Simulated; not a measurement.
Consider the hydrogenolysis of a C–Ge bond: `[GeH3][CH]1[CH2][GaH]1` + H₂ → `[CH2]1[CH2][GaH]1` + GeH₄.

Computed with an electronic-structure code on PBE0-D4/def2-TZVP structures; ΔE is electronic, products minus reactants. CCSD(T)/CBS is the MP2 limit (def2-TZVPP, def2-QZVPP) plus CCSD(T) − MP2 in def2-TZVPP, frozen cores. This one scheme is used for every species. DFT in def2-TZVPP. B3LYP here is the variant with VWN-RPA as its local correlation; programs differ in this. For Ga, Ge outer-core shells are correlated without core-valence functions, which leaves a few kJ/mol of doubt a bond. Scalar relativity is left out up to krypton.

**Question.** Is it downhill or uphill in electronic energy at CCSD(T)/CBS, and by how much? (Estimate.)

**Answer.** The calculation gave: Uphill: ΔE = +28.8 kJ/mol.

**Question.** What do these levels give: B97M-V, B3LYP, CCSD/def2-SVP, SCS-MP2/def2-QZVPP, HF/CBS(def2), CCSD/CBS(def2)? (Best estimate.)

**Answer.** Computed: B97M-V 13.9, B3LYP 21.3, CCSD/def2-SVP -6.7, SCS-MP2/def2-QZVPP 12.8, HF/CBS(def2) -18.6, CCSD/CBS(def2) 16.9 kJ/mol.

**Question.** What do rigid-rotor, harmonic-oscillator terms from PBE0-D4/def2-TZVP frequencies (298.15 K, 1 bar) make of the CCSD(T)/CBS value? (Estimate.)

**Answer.** Computed: ΔZPE = +13.5 kJ/mol, ΔH = +38.1 kJ/mol, ΔS = 15 J/(mol·K), ΔG = +33.5 kJ/mol.

Largest T1 diagnostic among the species: 0.016.

In def2-TZVPP, CCSD(T) changes the Hartree–Fock value by +34.7 kJ/mol (the triples alone add +11.8 kJ/mol) and MP2 by +29.2 kJ/mol. Leaving LDA and LC-ωPBE aside and taking each functional with its dispersion term where it has one, the values, not all of them listed here, spread over 59.8 kJ/mol, from ωB97X-V to BLYP-D4. From PBE to PBE0 (25 % exact exchange), in def2-TZVPP and without D4, ΔE moves by −17.5 kJ/mol.

Wall-clock times of runs on species here (2 to 11 atoms): BLYP-D4/def2-TZVPP single point (4 runs), 0.1 to 3.2 s each; PBE0-D4/def2-TZVPP single point (4 runs), 0.05 to 5 s each; wB97X-V/def2-TZVPP single point (4 runs), 0.15 to 13 s each; PBE0-D4/def2-TZVP relaxation (4 runs), 0.15 to 62 s each; CCSD(T)/def2-TZVPP single point (4 runs), 0.1 s to 5.1 min each; PBE0-D4/def2-TZVP vibrational analysis (4 runs), 0.15 s to 3.8 min each. They ran on 2 to 4 threads of AMD EPYC 9B14 or Arm Neoverse V1 (where recorded). Some hosts were shared, so the times are rough. The program was a development build.
